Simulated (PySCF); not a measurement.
## Telling isomers of C₈H₉FO apart by NMR

In vacuum, relativity neglected, one conformer, fast rotation and ring inversion assumed for equivalent nuclei. PBE0-D3(BJ)/def2-SVP structure; PBE0/pcSseg-1 with gauge-including orbitals; PySCF 2.14.

Shifts are taken against calculated references (same method and geometry level): $^{1}$H (σref 31.27), $^{13}$C (σref 184.41) vs TMS. Splittings of carbon signals by F and P are missing where no couplings were computed. Where no couplings were computed, multiplicities follow the n + 1 count of equivalent neighbours, and m marks all less simple cases (inequivalent or close neighbours, rings, F or P nearby). Shifts are as computed. Against solution values, carbons near 30 ppm lie about +2 ppm off and those near 130 ppm about +5 ppm. Of 1309 compounds with measured shifts, 239 miss one by over three times the rms of a fit or turn the order of signals round; such compounds aren't used in these exercises.

(1) Tabulate the signals of `C#C/C(=C/CF)OC(=C)C`, `C#C[C@@H](C)[C@]1(F)C=COC1` and their relative energies.

(2) What is the quickest way to tell C#C/C(=C/CF)OC(=C)C from C#C[C@@H](C)[C@]1(F)C=COC1?

## Answers

(1) 
| SMILES | carbon types | δC | δH | E rel. (kcal/mol) |
| --- | --- | --- | --- | --- |
| C#C/C(=C/CF)OC(=C)C | 3×C 2×CH 2×CH2 1×CH3 | 163.1, 138.7, 133.9, 96.1, 87.0, 80.0, 78.7, 22.2 | 6.00 (m, 1H), 5.14 (m, 2H), 4.45 (m, 1H), 4.33 (m, 1H), 2.90 (s, 1H), 1.92 (s, 3H) | 20.2 |
| C#C[C@@H](C)[C@]1(F)C=COC1 | 2×C 4×CH 1×CH2 1×CH3 | 161.2, 106.6, 106.2, 88.2, 79.7, 77.3, 35.7, 16.7 | 6.58 (m, 1H), 5.16 (m, 1H), 4.45 (m, 1H), 4.31 (m, 1H), 2.87 (m, 1H), 2.04 (d, 1H), 1.23 (d, 3H) | 0.0 |

Energies are electronic energies at PBE0/pcSseg-1 on these geometries, without zero-point or thermal terms, each for the one conformer computed, which needn't be the lowest.

(2) Both give the same number of carbon signals, but DEPT or the intensities differ. The first has an alkene carbon bearing oxygen (C) at 163.1 ppm, the second a propargylic sp3 CH at 35.7 ppm. Their most deshielded carbons lie at 163.1 and 161.2 ppm. In the proton spectra the most deshielded non-exchanging signals are 6.00 (m, 1H) and 6.58 (m, 1H).

Of two timed runs behind this (PBE0/pcSseg-1 NMR shielding; inputs of 19 atoms), the shorter took 78 s of wall time and the longer 96 s, on one thread of Arm Neoverse N1 or Intel Xeon at 2.5 GHz. The hosts were shared with other jobs.
